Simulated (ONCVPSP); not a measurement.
Pa (Z = 91), ONCV: configuration errors across variants

- Element: Pa (Z = 91)
- Generator: ONCVPSP 4.0.1
- Type: optimised norm-conserving Vanderbilt (ONCV)
- Functional: PBE
- Relativity: scalar-relativistic
- Frozen core: [Xe] 4f14 5d10
- Valence charge: 13
- Reference configuration: 5f2 6s2 6p6 6d1 (charge +2)
- Partial waves: 6s: rc 2.40 bohr, ncon 4, nbas 7, qcut 4.4 1/bohr, 2 projectors, debl 1 Ha; 6p: rc 2.30 bohr, ncon 4, nbas 8, qcut 6.3 1/bohr, 2 projectors, debl 2 Ha; 6d: rc 4.00 bohr, ncon 4, nbas 8, qcut 3.8 1/bohr, 2 projectors, debl 0.6 Ha; 5f: rc 1.95 bohr, ncon 4, nbas 9, qcut 8.5 1/bohr, 2 projectors, debl 3.3 Ha
- Local potential: polynomial inside 1.70 bohr (lpopt 5, dvloc0 0 Ha)
- Core correction: Teter function, fcfact 2.25, rcfact 1.5

In the s channel the program set the typed energies aside and used -2.151, 0.050 Ha.

All-electron excitation energies from the reference (eV): (1) 5f2 6s2 6p6 6d1 7s2 -18.414; (2) 5f2 6s2 6p6 6d1 7s1 -11.825; (3) 5f2 6s2 6p6 6d0 17.887; (4) 5f2 6s2 6p6 6d1 7p1 -7.954.

2 further variants failed, have other tests or too few solved ones, and are left out.

Errors AE − PS in meV (a dash: test not solved or not reliable):

```csv
change,(1),(2),(3),(4),bound ghosts,GHOST(+) flags above zero
base,+6.0,+5.4,-10,+4.1,none,"s, p"
d: debl 4.45,+6.5,+5.6,-10,+4.1,none,"s, p"
p: nproj 3,+6.0,+5.4,-10,+3.7,none,"s, p"
s: rc 3.48,+95,+59,-8.3,+4.1,none,"s, p"
s: qcut 4.1,+7.0,+6.1,-11,+4.1,none,"s, p"
"local potential polynomial inside 1.70 bohr (lpopt 5, dvloc0 8 Ha)",+4.9,+4.8,-10,+4.2,none,p
```

(1) Give the same row for: core correction Teter function, fcfact 2.25, rcfact 1.7.

## Answers

(1) -17, -4.0, -34, +2.6; bound ghosts: none; GHOST(+) flags above zero: s, p.

Timing: 7 timed runs behind this needed 10 to 12 s of wall time each (median 11 s), on one thread (processor not recorded).
